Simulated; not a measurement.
The aim was a calculation of HBe, charge +1, singlet, at a GFN2-xTB geometry (such geometries of metal compounds can be far from the true shape) (a state made from the parent by changing its charge) with BLYP/cc-pVTZ.

The program was given this input:
Input:
```yaml
crystal:
  periodic: [false, false, false]
  atoms:
    - {symbol: Be, position_ang: [-0.00000000, -0.00000000, -0.52826683]}
    - {symbol: H, position_ang: [0.00000000, 0.00000000, 2.11306732]}
basis:
  gaussian:
    orbitals: cc-pVTZ
hamiltonian:
  xc: blyp
total_charge: 1
```

What the program printed (banner, timings and long lists left out):

```
Functional definition: BLYP
222 factors; their error is unknown
mean field evaluation 1: about -398.2043 eV, gradient 2.4e1 eV
mean field evaluation 2: about -395.5237 eV, gradient 2.1e1 eV
mean field evaluation 4: about -403.7705 eV, gradient 1.4e0 eV
mean field evaluation 8: about -403.7860 eV, gradient 4.5e-1 eV
mean field evaluation 16: about -403.7755 eV, gradient 1.0e-5 eV
mean field -403.77550078 eV, -14.8384759650 hartree, gradient 1.0e-5 eV, S^2 0.000000; 0 other end points of the search recorded, 0 dependent functions left out
reference -403.77576893 eV, -14.8384858190 hartree; 2, 2 occupied and 42, 42 virtual orbitals, 222 factors
Total energy: -403.77576893 eV, -14.8384858190 hartree
```

Q: What went wrong, and how is it mended?

A: Coordinates in bohr were typed under position_ang. The run ends without an error, but with the wrong result: -14.83849 Eh against -14.93990 Eh for the correct input (63.6 kcal/mol). Mend: convert them to ångström.
Input:
```diff
   atoms:
-    - {symbol: Be, position_ang: [-0.00000000, -0.00000000, -0.52826683]}
-    - {symbol: H, position_ang: [0.00000000, 0.00000000, 2.11306732]}
+    - {symbol: Be, position_ang: [-0.00000000, -0.00000000, -0.27954677]}
+    - {symbol: H, position_ang: [0.00000000, 0.00000000, 1.11818707]}
 basis:
```
